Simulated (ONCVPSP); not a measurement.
# Logarithmic derivatives: samarium, ONCV

```
Element                 : Sm (Z = 62)
Generator               : ONCVPSP 4.0.1
Type                    : optimised norm-conserving Vanderbilt (ONCV)
Functional              : PBE
Relativity              : scalar-relativistic
Frozen core             : [Kr] 4d10
Valence charge          : 16
Reference configuration : 4f6 5s2 5p6 6s2
Partial waves           : 5s+6s: rc 2.20 bohr, ncon 4, nbas 7, qcut 6.2 1/bohr, 2 projectors; 5p: rc 2.20 bohr, ncon 3, nbas 8, qcut 6.8 1/bohr, 2 projectors, debl 0.8 Ha; d scattering state at 0.06 Ha: rc 2.35 bohr, ncon 3, nbas 8, qcut 4 1/bohr, 3 projectors, debl 0.7 Ha; 4f: rc 1.35 bohr, ncon 5, nbas 10, qcut 11 1/bohr, 3 projectors, debl 3.3 Ha
Local potential         : polynomial inside 1.10 bohr (lpopt 5, dvloc0 0 Ha)
Core correction         : none
```

In the p channel the program set the typed energies aside and used -0.854, 0.250 Ha. In the d channel the program set the typed energies aside and used 0.050, 0.750, 1.450 Ha.

The phase is arctan(r·R′/R) of the radial function R(r), unwrapped; energies in Ha, scanned from -3 to 5 Ha. A pole is an energy at which the radial function vanishes at the test radius. The pseudo phase is shifted by a multiple of π to meet the all-electron one at the reference energy, and phase errors are pseudo minus all-electron; the curves can meet again beyond the range given. Levels narrower than the energy grid can be missing from the lists of poles.

```csv
channel,radius (bohr),reference energy (Ha),"poles, all-electron","poles, pseudo",unbroken range about the reference energy with phases within 0.05 rad,phase error 1 Ha above the reference energy (rad)
s,2.24,-0.13,"-1.31, 3.97","-1.31, 3.91",the whole range,-0.001
p,2.24,-0.85,-0.34,"-0.34, 3.00",below 2.7,+0.000
d,2.39,0.05,0.90,0.90,the whole range,+0.000
f,1.37,-0.09,0.61,0.61,the whole range,-0.000
```

Note: ghosts flagged at negative energy: s at -121.2 eV; GHOST(+) flagged for p at 83.9 eV. A true bound ghost makes a file unfit for plane-wave use.

Phases in the f channel:

```
E (Ha)  all-electron  pseudo
 -2.98         1.164   1.164
 -2.54         1.113   1.113
 -2.10         1.037   1.037
 -1.66         0.913   0.913
 -1.22         0.671   0.671
 -0.78         0.096   0.095
 -0.34        -0.814  -0.814
  0.10        -1.315  -1.315
  0.54        -1.544  -1.544
  0.98        -1.683  -1.683
  1.42        -1.795  -1.795
  1.86        -1.907  -1.907
  2.30        -2.044  -2.044
  2.74        -2.236  -2.236
  3.18        -2.542  -2.542
  3.62        -3.016  -3.016
  4.06        -3.548  -3.548
  4.50        -3.932  -3.932
  4.94        -4.163  -4.163
```

The ONCVPSP run behind this took 5.9 s of wall time on one thread (processor not recorded).
